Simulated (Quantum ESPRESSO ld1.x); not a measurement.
All-electron atom: Mo III in [Ar] 3d10 4s(up 1, down 1) 4p6 4d4 (the NIST ground configuration).

Method: scalar-relativistic Kohn-Sham, LDA (Slater exchange, Perdew-Wang correlation), spin-polarised, spherical densities, point nucleus, Perdew-Zunger self-interaction correction; open shells are filled with parallel spins first; computed with ld1.x of Quantum ESPRESSO 7.5.

Energy parts (Ry):
total: -8104.3827
kinetic: 8356.2067
electron-nucleus: -19468.4286
Hartree: 3262.7608
exchange-correlation: -254.9216

Orbitals (lengths in bohr, moments of r in powers of bohr; <r^-3> diverges for s and p1/2; r(90%) holds 90 % of the orbital's charge):
| orbital | occ. | eigenvalue (Ry) | <r^-3> | r(90%) |
|---|---|---|---|---|
| 1s up | 1 | -1478.6301 | - | 0.0629 |
| 1s down | 1 | -1478.6304 | - | 0.0629 |
| 2s up | 1 | -211.2725 | - | 0.238 |
| 2s down | 1 | -211.2388 | - | 0.238 |
| 2p up | 3 | -190.8062 | 2558 | 0.218 |
| 2p down | 3 | -190.7804 | 2558 | 0.218 |
| 3s up | 1 | -37.8083 | - | 0.636 |
| 3s down | 1 | -37.7839 | - | 0.636 |
| 3p up | 3 | -30.7393 | 424.6 | 0.653 |
| 3p down | 3 | -30.7129 | 424.6 | 0.653 |
| 3d up | 5 | -19.3808 | 56.75 | 0.663 |
| 3d down | 5 | -19.3456 | 56.77 | 0.662 |
| 4s up | 1 | -6.7312 | - | 1.62 |
| 4s down | 1 | -6.5604 | - | 1.61 |
| 4p up | 3 | -4.7736 | 61.90 | 1.83 |
| 4p down | 3 | -4.5894 | 62.95 | 1.82 |
| 4d up | 4 | -2.0064 | 4.473 | 2.69 |
| 4d down | 0 | -1.8072 | 4.431 | 2.76 |

The highest occupied level is 4d up at -27.299 eV. Spin moment in Bohr magnetons: 4. The density falls to 0.001 e/bohr^3 at r = 3.57 bohr.

Timing: the run behind this took 3.1 s (wall time) on one thread (processor not recorded).
